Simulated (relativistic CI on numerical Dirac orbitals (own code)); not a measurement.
# Line list: Electric-dipole lines, Lr57+

Computed by Dirac-Coulomb-Breit CI, KLI orbitals optimised for each configuration, QED by a radiative potential, unscaled Slater integrals (own radial code, finite nucleus).

Configurations in the expansion (outside the closed core [Ar] 3d10): 4s2 4p6 4d10, 4s2 4p6 4d9 4f, 4s2 4p5 4d10 4f, 4s 4p6 4d10 4f, 4s2 4p6 4d9 5s, 4s2 4p6 4d9 5p, 4s2 4p6 4d9 5d, 4s2 4p5 4d10 5s, 4s2 4p6 4d9 5f, 4s2 4p5 4d10 5p, 4s2 4p6 4d9 5g, 4s2 4p6 4d9 6s, 4s2 4p5 4d10 5d, 4s 4p6 4d10 5s, 4s2 4p6 4d9 6p, 4s2 4p5 4d10 5f, 4s2 4p6 4d9 6d, 4p6 4d10 4f2, 4p6 4d9 4f3, 4p5 4d10 4f3, 4p6 4d9 4f2 5s, 4p6 4d9 4f2 5p, 4p6 4d9 4f2 5d. Double excitations out of closed p, d and f shells are left out; levels of such configurations are missing from the list, as are those of other unlisted configurations, and high levels can miss mixing partners. These lack a partner that the ground configuration has and come out too high: 4s2 4p5 4d10 5s, 4s2 4p6 4d9 5f, 4s2 4p5 4d10 5p, 4s2 4p6 4d9 5g, 4s2 4p6 4d9 6s.

```csv
λ vac (nm),Lower,Upper,A (s⁻¹),gf,Branching (%)
0.63891,4s2 4p6 4d10 1S_0 [1],4s2 4p5 4d10 5d 1P°_1 [120],3.92e+13,7.21e-01,84.5
0.69406,4s2 4p6 4d10 1S_0 [1],4s2 4p6 4d9 5f 1P°_1 [93],8.54e+13,1.85e+00,99.1
0.72881,4s2 4p6 4d10 1S_0 [1],4s2 4p6 4d9 5f 1P°_1 [84],1.22e+14,2.90e+00,99.6
0.82653,4s2 4p6 4d9 4f 3P°_0 [2],4s2 4p6 4d9 5g 3D_1 [100],3.65e+13,1.12e+00,42.6
0.82693,4s2 4p6 4d9 4f 3H°_5 [4],4s2 4p6 4d9 5g 3H_5 [106],1.10e+13,1.24e+00,13.5
0.82763,4s2 4p6 4d9 4f 3P°_1 [3],4s2 4p6 4d9 5g 3D_2 [101],3.99e+13,2.05e+00,47.1
0.82817,4s2 4p6 4d9 4f 3F°_2 [15],4s2 4p6 4d9 5g 3G_3 [119],3.58e+13,2.57e+00,42.7
0.82862,4s2 4p6 4d9 4f 3H°_4 [14],4s2 4p6 4d9 5g 3I_5 [116],7.90e+13,8.94e+00,96.4
0.82923,4s2 4p6 4d9 4f 3D°_2 [5],4s2 4p6 4d9 5g 3F_3 [104],4.27e+13,3.08e+00,51.2
0.82952,4s2 4p6 4d9 4f 3F°_2 [15],4s2 4p6 4d9 5g 3D_3 [117],2.88e+13,2.08e+00,33.8
0.82980,4s2 4p6 4d9 4f 3P°_1 [3],4s2 4p6 4d9 5g 3D_1 [100],4.12e+13,1.27e+00,48.0
0.82982,4s2 4p6 4d9 4f 3H°_5 [4],4s2 4p6 4d9 5g 3I_6 [102],7.86e+13,1.06e+01,96.3
0.83058,4s2 4p6 4d9 4f 3F°_3 [6],4s2 4p6 4d9 5g 3G_4 [105],5.40e+13,5.02e+00,65.4
0.83079,4s2 4p6 4d9 4f 3G°_4 [7],4s2 4p6 4d9 5g 3H_5 [106],6.67e+13,7.60e+00,81.6
0.83108,4s2 4p6 4d9 4f 3G°_4 [7],4s2 4p6 4d9 5g 3G_4 [105],1.96e+13,1.83e+00,23.8
0.83153,4s2 4p6 4d9 4f 3D°_2 [5],4s2 4p6 4d9 5g 3D_2 [101],3.25e+13,1.68e+00,38.3
0.83154,4s2 4p6 4d9 4f 3G°_3 [16],4s2 4p6 4d9 5g 3H_4 [123],6.82e+13,6.37e+00,83.6
0.83169,4s2 4p6 4d9 4f 3F°_3 [6],4s2 4p6 4d9 5g 3F_3 [104],2.66e+13,1.93e+00,31.9
0.84133,4s2 4p6 4d9 4f 3P°_2 [17],4s2 4p6 4d9 5g 3G_3 [119],3.71e+13,2.76e+00,44.4
0.84273,4s2 4p6 4d9 4f 3P°_2 [17],4s2 4p6 4d9 5g 3D_3 [117],3.88e+13,2.89e+00,45.6
0.84278,4s2 4p6 4d9 4f 1D°_2 [9],4s2 4p6 4d9 5g 1F_3 [107],5.75e+13,4.29e+00,70.0
0.84338,4s2 4p6 4d9 4f 3H°_6 [8],4s2 4p6 4d9 5g 3I_7 [103],8.02e+13,1.28e+01,99.7
0.84383,4s2 4p6 4d9 4f 3H°_5 [18],4s2 4p6 4d9 5g 3I_6 [122],7.99e+13,1.11e+01,99.7
0.84447,4s2 4p6 4d9 4f 3F°_3 [19],4s2 4p6 4d9 5g 3F_4 [126],6.78e+13,6.52e+00,82.8
0.84476,4s2 4p6 4d9 4f 3F°_4 [10],4s2 4p6 4d9 5g 3G_5 [108],6.71e+13,7.90e+00,83.1
0.84493,4s2 4p6 4d9 4f 3G°_4 [20],4s2 4p6 4d9 5g 3H_5 [127],7.37e+13,8.68e+00,91.7
0.84575,4s2 4p6 4d9 4f 3G°_5 [11],4s2 4p6 4d9 5g 3H_6 [109],7.17e+13,1.00e+01,89.6
0.84608,4s2 4p6 4d9 4f 3D°_3 [12],4s2 4p6 4d9 5g 1G_4 [110],6.21e+13,6.00e+00,77.0
0.85175,4s2 4p6 4d9 4f 3D°_1 [13],4s2 4p6 4d9 5g 1D_2 [111],5.15e+13,2.80e+00,65.9
0.85408,4s2 4p6 4d9 4f 1P°_1 [21],4s2 4p6 4d9 5g 1D_2 [125],4.94e+13,2.70e+00,61.9
0.85641,4s2 4p6 4d10 1S_0 [1],4s2 4p5 4d10 5s 1P°_1 [51],2.17e+13,7.15e-01,83.8
1.4673,4s2 4p6 4d9 4f 3H°_5 [18],4s2 4p5 4d10 4f 3G_4 [41],1.65e+13,4.81e+00,62.2
1.4688,4s2 4p6 4d9 4f 3H°_4 [14],4s2 4p5 4d10 4f 3G_3 [38],1.73e+13,3.91e+00,65.3
1.4809,4s2 4p6 4d9 4f 3F°_3 [19],4s2 4p5 4d10 4f 3D_3 [40],9.55e+12,2.20e+00,36.9
1.6868,4s2 4p5 4d10 4f 3G_5 [26],4s 4p6 4d10 4f 3F°_4 [59],1.13e+13,4.35e+00,60.9
1.6874,4s2 4p5 4d10 4f 3G_4 [23],4s 4p6 4d10 4f 3F°_3 [57],1.17e+13,3.51e+00,62.8
2.5165,4s2 4p6 4d10 1S_0 [1],4s2 4p6 4d9 4f 1P°_1 [21],1.16e+13,3.31e+00,100.0
2.9773,4s2 4p6 4d9 4f 3H°_5 [4],4s2 4p5 4d10 4f 3G_4 [23],2.77e+12,3.31e+00,79.0
2.9797,4s2 4p6 4d9 4f 3H°_6 [8],4s2 4p5 4d10 4f 3G_5 [26],2.67e+12,3.91e+00,76.9
2.9834,4s2 4p6 4d9 4f 3G°_5 [11],4s2 4p5 4d10 4f 3F_4 [28],2.00e+12,2.40e+00,56.4
2.9899,4s2 4p6 4d9 4f 3G°_4 [7],4s2 4p5 4d10 4f 3F_3 [25],2.19e+12,2.05e+00,62.2
3.4476,4s2 4p6 4d9 5p 3F°_2 [36],4s2 4p6 4d9 5d 3G_3 [68],3.25e+12,4.06e+00,49.3
3.4553,4s2 4p6 4d9 5p 3F°_3 [33],4s2 4p6 4d9 5d 3G_4 [53],3.22e+12,5.18e+00,48.1
3.9717,4s2 4p6 4d9 5s 3D_3 [30],4s2 4p6 4d9 5p 3F°_4 [42],2.08e+12,4.44e+00,99.8
6.7408,4s2 4p6 4d9 5p 3F°_4 [42],4s2 4p6 4d9 5d 3G_5 [60],6.01e+11,4.50e+00,17.0
```

Terms are leading LS components. Brackets give the number of a level in order of energy, since labels repeat. The list gives strong lines, with weight on those to low levels, without lines whose two gauges differ by over a factor of 2.5, among the lowest 400 of 2658 levels, so that lines to higher ones, which can be the strongest, are missing. Levels whose partners in the same complex of configurations lie outside the list can be far off, and so can their lines. Rates are taken at the computed energies, electric ones in the length gauge.

At this charge energies of transitions that change n are usually good to better than 1 %, and those within a shell (Δn = 0) to a few per cent.

LS names give the leading component of a level, which can be under half, so a name can repeat, a term be missing and a line seem to break the LS rules.

Timing: the calculation behind this took 4.1 s of wall time on one thread of Arm Neoverse V1. The host was shared with other jobs, which can slow a run.
